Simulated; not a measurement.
All-electron calculation, Dirac Kohn-Sham, PBE, spin-unpolarised, spherical densities, finite nucleus; open shells fill j = l - 1/2 first; Fermi nuclear charge, rms radius of each element as measured or else 0.836 A^(1/3) + 0.57 fm. Program: a radial shooting solver on a logarithmic mesh with Libxc functionals. Each species is in its NIST ground configuration. Rank Rb2+, Cs2+, K2+, Fr2+ by Delta-SCF ionisation energy (eV), largest first.

Answer. K2+ 46.777, Rb2+ 39.784, Cs2+ 33.426, Fr2+ 30.120.

Run times: 8 timed runs behind this took 0.09 to 0.23 s of wall time each (median 0.15 s), on one thread (processor not recorded).
